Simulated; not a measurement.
All-electron atom: Fl LXXXII in [Ar] 3d10 4s2 4p3 (not the ground configuration). Calculated with a radial shooting solver on a logarithmic mesh with Libxc functionals: scalar-relativistic Kohn-Sham, PBE, spin-polarised, spherical densities, finite nucleus; open shells are filled with parallel spins first (spin-orbit coupling, left out, can overturn this in heavy ions); Fermi nuclear charge, rms radius 6.1 fm (estimated from 0.836 A^(1/3) + 0.57 fm).

Normalised radial functions P(r) = r R(r), r in bohr:

```
   r/bohr * 3p up, o 4s down, + 4p up (the largest magnitude, 3.27, reaches the edge; | marks zero, & curves that meet)
0.0006267                             &   o
0.0007065                             &    o
0.0007903                             &    o
 0.000891                             &    o
 0.001005                             &    o
 0.001124                             +*    o
 0.001267                             +*    o
 0.001429                             +*    o
 0.001598                             |&    o
 0.001802                             |&     o
 0.002015                             |&     o
 0.002272                             |&     o
 0.002562                             |+*    o
 0.002865                             |+*    o
  0.00323                             |+*    o
 0.003642                             | +*   o
 0.004074                             | +*  o
 0.004593                             | + * o
 0.005179                             |  + *o
 0.005793                             |  + &
 0.006531                             |   & *
 0.007364                             |  o+  *
 0.008237                             | o  +  *
 0.009287                             |o    +  *
  0.01047                            o|     +    *
  0.01171                           o |      +    *
  0.01321                         o   |       +    *
  0.01489                       o     |        +    *
  0.01665                      o      |        +     *
  0.01878                     o       |         +     *
    0.021                    o        |         +      *
  0.02368                   o         |         +      *
   0.0267                   o         |        +      *
  0.02986                    o        |       +      *
  0.03367                      o      |     +      *
  0.03796                         o   |   +    *
  0.04246                            o|+   *
  0.04788                           + *  o
  0.05398                        &    |      o
  0.06038                  *  +       |         o
  0.06808             *    +          |            o
  0.07676        *       +            |             o
  0.08585    *           +            |            o
   0.0968  *              +           |         o
   0.1091  *                  +       |    o
   0.1221    *                     +o |
   0.1376       *            o        |  +
   0.1552           *  o              |         +
   0.1736         o     *             |              +
   0.1957       o           *         |                  +
   0.2189        o              *     |                    +
   0.2468          o              *   |                   +
   0.2783              o            * |                +
   0.3113                   o        *|            +
   0.3509                       o     *        +
   0.3957                          o  *    +
   0.4426                           o *  +
    0.499                            o*+
   0.5626                             &
   0.6293                             &
   0.7096                             &
```

3p up: eigenvalue -13888.0 eV, 1 radial node at r = 0.0484 bohr, <r> = 0.112 bohr, 90 % of the charge inside 0.167 bohr. 4s down: eigenvalue -8176.0 eV, 3 radial nodes at r = 0.00971, 0.0437, 0.119 bohr, <r> = 0.205 bohr, 90 % of the charge inside 0.291 bohr. 4p up: eigenvalue -7127.6 eV, 2 radial nodes at r = 0.0447, 0.130 bohr, <r> = 0.224 bohr, 90 % of the charge inside 0.319 bohr.

Timing: the run behind this took 0.18 s of wall time on one thread (processor not recorded).
